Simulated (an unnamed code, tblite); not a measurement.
Removing and adding an electron: AlMe2I (C2H6AlI). Total charge 0; singlet. Geometry: PBE-D4/def2-SVP. The unnamed code, gas phase; energy differences of separate SCF runs; the oxidised species was run as a doublet alone; the reduced species was run as a doublet alone.

Cartesian coordinates in Å:
```
Al 0.3515 0.4900 -0.0064
C 0.5285 -0.7808 -1.4878
H -0.4115 -0.8119 -2.0809
H 0.6937 -1.8106 -1.1040
H 1.3581 -0.5291 -2.1772
C -0.8925 0.2766 1.4928
H -0.5995 -0.5998 2.1113
H -1.9214 0.0738 1.1252
H -0.9274 1.1635 2.1557
I 1.8205 2.5283 -0.0287
```

In the def2 sets I takes a core potential; there is no spin–orbit coupling. The xTB rows come from tblite. HOMO above LUMO, or a gap near zero within one spin, warns that the state may not be the lowest or that an electron is smeared out.

| level | −HOMO (eV) | vertical IE (eV) | −LUMO (eV) | vertical EA (eV) | HOMO–LUMO gap (eV) | IE − EA (eV) | remarks |
| --- | --- | --- | --- | --- | --- | --- | --- |
| GFN1-xTB | 10.88 | 13.79 | 6.06 | 3.29 | 4.83 | 10.50 | – |
| GFN2-xTB | 10.61 | 13.46 | 6.15 | 3.56 | 4.46 | 9.90 | – |
| PBE-D4/def2-TZVP | 6.19 | 8.91 | 1.77 | – | 4.42 | – | – |
| PBE-D4/def2-TZVPD | 6.21 | – | 1.78 | -0.17 | 4.43 | – | HOMO above zero (-1 doublet), gap within one spin near zero (-1 doublet) |
| r2SCAN-D4/def2-TZVP | 6.48 | 9.08 | 1.46 | – | 5.01 | – | – |
| r2SCAN-D4/def2-TZVPD | 6.48 | – | 1.47 | -0.30 | 5.02 | – | HOMO above zero (-1 doublet) |
| PBE0-D4/def2-TZVP | 7.32 | 9.25 | 1.02 | – | 6.30 | – | – |
| PBE0-D4/def2-TZVPD | 7.33 | – | 1.03 | -0.29 | 6.30 | – | HOMO above zero (-1 doublet) |

   A HOMO above zero means that the electron is unbound at that level or that self-interaction error raises the level; the energy of removing that electron tells which. Raw xTB energy differences between charge states are shifted by several eV; the methods need an empirical correction for them. A negative affinity means that the extra electron isn't bound; its size then hangs on the basis.

Run times (inputs of 10 atoms; wall time) on AMD EPYC 7R13. For example: PBE0-D4/def2-TZVP single point in the unnamed code (2 runs), 4.6 to 7.5 s each on 2 threads; PBE-D4/def2-TZVPD single point in the unnamed code (2 runs), 3.1 to 29 s each on 2 threads; r2SCAN-D4/def2-TZVPD single point in the unnamed code (2 runs), 5.5 to 61 s each on 2 threads. Each time covers all that its run computed. The hosts were shared, so the times are rough. The unnamed code was a development build.
